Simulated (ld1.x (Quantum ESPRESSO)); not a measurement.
PW91 RRKJ dataset for La, fully relativistic all-electron reference.

The input file (ld1.x (Quantum ESPRESSO) 7.5):

```
&input
   title='La', zed=57., rel=2, dft='PW91', iswitch=3,
   config='[Xe] 4f0 5d1 6s2 6p0', rel_dist='average',
   nld=7, rlderiv=3.90, eminld=-2.0, emaxld=5.0, deld=0.02
 /
 &inputp
   pseudotype=2, tm=.false., rho0=0.001, lloc=-1, rcloc=0.80,
   nlcc=.true.,
   file_pseudopw='La.UPF', file_wfcaegen='ae.wfc', file_wfcncgen='nc.wfc', file_beta='beta', file_chi='chi'
 /
4
6S  1  0   2.00   0.00  3.60  3.60  0.0
6P  2  1   0.00   0.00  3.30  3.30  0.0
5D  3  2   1.00   0.00  2.90  2.90  0.0
4F  4  3   0.00   0.00  1.00  1.00  0.0
 &test
   configts(1)='4f0 5d1 6s2 6p0'
 /
```

Command:

```bash
ld1.x < La.in > La.out
```

The program printed (shortened: banner, matrices, multipoles, cross overlaps and the repeated all-electron block are left out):

```
[... start of the log left out ...]
      Local pseudo, rcloc= 0.804 Estimated cut-off energy=    37.82 Ry

      Computing core charge for nlcc:

       r > 2.70 : true rho core
       r < 2.70 : rho core = a sin(br)/r    a=   1.14  b=   1.01

      Integrated core pseudo-charge :   3.82

     Fully relativistic calculation: |psi|^2

     Wfc 6S LC norm =  0.99997489 SC norm =  0.00002377 missing  0.00000135

     Wfc 6P LC norm =  0.99998615 SC norm =  0.00001369 missing  0.00000016

     Wfc 6P LC norm =  0.99998742 SC norm =  0.00001066 missing  0.00000192

     Wfc 5D LC norm =  0.99994071 SC norm =  0.00005927 missing  0.00000002

     Wfc 5D LC norm =  0.99994322 SC norm =  0.00005513 missing  0.00000165

     Wfc 4F LC norm =  0.99969264 SC norm =  0.00030736 missing  0.00000000

     Wfc 4F LC norm =  0.99969725 SC norm =  0.00030267 missing  0.00000009
     Message from routine compute phi:
     negative determinant

      ld=   0.073894 f2ae  0.211371 faenor  0.314631
           0        1254        1253   100.17801287286858

 %%%%%%%%%%%%%%%%%%%%%%%%%%%%%%%%%%%%%%%%%%%%%%%%%%%%%%%%%%%%%%%%%%%%%%%%%%%%%%
     Error in routine compute_chi (1):
     n is too large
 %%%%%%%%%%%%%%%%%%%%%%%%%%%%%%%%%%%%%%%%%%%%%%%%%%%%%%%%%%%%%%%%%%%%%%%%%%%%%%

     stopping ...
```

The run stopped because the Bessel-function wave could not be built (negative determinant in compute_phi), and the routine for χ then failed on it.

The run took about 0.21 s on one core of a shared server CPU.
